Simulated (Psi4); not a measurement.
CH3NOSn (SMILES O=C=[N][SnH3]): methods side by side

CH3NOSn has 7 atoms, charge 0, and is taken as a singlet. As SMILES, `O=C=[N][SnH3]`. The shape was relaxed beforehand at PBE0/def2-TZVP.

Quantity: the HOMO–LUMO gap, in eV. The values are calculated.

| level | kind | program | value (eV) | CPU time |
| --- | --- | --- | --- | --- |
| PBE-D4/def2-TZVPP (density fitting, core potential) | GGA | Psi4 | 5.36 | 31 s |
| r2SCAN-D4/def2-TZVPP (density fitting, core potential) | meta-GGA | Psi4 | 6.03 | 69 s |
| B3LYP-D4/def2-TZVPP (density fitting, core potential) | global hybrid | Psi4 | 7.03 | 27 s |
| PBE0-D4/def2-TZVPP (density fitting, core potential) | global hybrid | Psi4 | 7.52 | 26 s |
| wB97M-V/def2-TZVPP (density fitting, core potential) | range-separated hybrid | Psi4 | 11.26 | 78 s |

The values span 5.36 to 11.26 eV. Orbital gaps aren't excitation energies; they tend to grow with the share of exact exchange. Times are those of the runs behind each value, whatever else they computed, on shared processors of several kinds: orders of magnitude only.

Hardware for the timed runs behind this: 2 threads of Intel Xeon 6975P-C (Granite Rapids). The hosts were shared with other jobs.
